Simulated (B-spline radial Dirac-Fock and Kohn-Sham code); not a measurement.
Ionisation of each subshell: Db

System: atomic dubnium, 1s2 2s2 2p6 3s2 3p6 3d10 4s2 4p6 4d10 4f14 5s2 5p6 5d10 5f14 6s2 6p6 6d3 7s2 (predicted ground configuration); nuclear rms radius 5.9599 fm (A = 268).

Input of the calculation (task.json; shells as n, l, electrons):

```json
{"items": [{
  "Z": 105,
  "q": 0,
  "cfg": [[1, 0, 2], [2, 0, 2], [2, 1, 6], [3, 0, 2], [3, 1, 6], [3, 2, 10], [4, 0, 2], [4, 1, 6], [4, 2, 10], [4, 3, 14], [5, 0, 2], [5, 1, 6], [5, 2, 10], [5, 3, 14], [6, 0, 2], [6, 1, 6], [6, 2, 3], [7, 0, 2]],
  "A": 268,
  "rrms": 5.9599,
  "do": ["binding"],
  "screen": [6, 2]
}]}
```

Command: `python xray_run.py task.json out`

Calculated with a radial B-spline solver, using Dirac-Fock ΔSCF + Breit + QED. Correlation and solid-state effects are left out. Energies are counted from the vacuum level.

All terms are in eV, carry their sign (relaxation lowers the binding energy) and add up to the binding energy; ⟨r⟩ is the mean radius of the orbital in the initial state.

```tsv
subshell	−ε (Koopmans)	relaxation	Gaunt	retardation	QED	binding energy	⟨r⟩ (bohr)
K (1s)	162039.3	-123.18	-854.78	83.20	-414.27	160730.3	0.011
L1 (2s)	32144.2	-74.85	-112.74	9.34	-75.21	31890.7	0.045
L2 (2p1/2)	31137.8	-81.97	-187.26	15.22	-11.73	30872.1	0.036
L3 (2p3/2)	23560.1	-72.39	-108.33	27.98	-10.94	23396.4	0.048
M1 (3s)	8545.8	-44.87	-23.88	2.14	-17.42	8461.8	0.119
M2 (3p1/2)	8079.6	-46.93	-38.76	2.45	-3.25	7993.1	0.111
M3 (3p3/2)	6260.1	-41.65	-21.82	5.95	-3.14	6199.5	0.133
M4 (3d3/2)	5546.2	-45.97	-16.91	1.77	1.05	5486.1	0.114
M5 (3d5/2)	5213.4	-44.37	-12.01	1.92	0.29	5159.2	0.120
N1 (4s)	2395.6	-23.98	-5.98	0.55	-4.85	2361.3	0.257
N2 (4p1/2)	2174.5	-24.36	-9.76	0.57	-0.79	2140.1	0.253
N3 (4p3/2)	1664.6	-21.54	-4.91	1.52	-0.80	1638.9	0.293
N4 (4d3/2)	1320.3	-22.14	-3.10	0.27	0.32	1295.6	0.285
N5 (4d5/2)	1232.2	-21.37	-1.87	0.32	0.13	1209.4	0.297
N6 (4f5/2)	779.2	-22.79	-0.29	-0.12	0.34	756.4	0.277
N7 (4f7/2)	754.4	-22.38	0.28	-0.10	0.25	732.4	0.283
O1 (5s)	593.7	-11.94	-1.47	0.12	-1.33	579.1	0.520
O2 (5p1/2)	497.7	-11.65	-2.36	0.12	-0.18	483.6	0.533
O3 (5p3/2)	361.4	-9.88	-1.03	0.37	-0.18	350.7	0.613
O4 (5d3/2)	219.7	-9.07	-0.45	0.03	0.10	210.3	0.663
O5 (5d5/2)	199.2	-8.59	-0.17	0.05	0.06	190.6	0.690
O6 (5f5/2)	36.00	-6.55	0.16	-0.04	0.08	29.64	0.879
O7 (5f7/2)	32.42	-6.29	0.24	-0.04	0.06	26.39	0.905
P1 (6s)	98.09	-4.15	-0.26	0.02	-0.28	93.43	1.126
P2 (6p1/2)	65.00	-3.75	-0.38	0.01	-0.02	60.86	1.228
P3 (6p3/2)	40.04	-2.67	-0.11	0.05	-0.01	37.31	1.495
P4,5 (6d)	6.41	-1.01	0.01	0.00	0.02	5.43	2.570
Q1 (7s)	8.08	-0.46	-0.01	0.00	-0.02	7.58	3.278
```

For the deepest level, K (1s), the Breit terms make up -0.480 % of the binding energy, QED -0.258 % and orbital relaxation -0.077 %.

Going to the tabulated ground configuration of the next ion removes an electron from P4,5 (6d), computed at 5.43 eV. NIST lists 6.8 ± 0.5 eV as the ionisation energy of this species (theoretical), +1.37 eV from the computed value. Where a p, d or f shell is open in either ion the computed value averages over both j values and all terms, while the table refers to the lowest levels; that difference holds spin-orbit splitting (largest in heavy or highly charged ions), term energies where several electrons share open shells, and correlation, and it can reach 10 % or more.
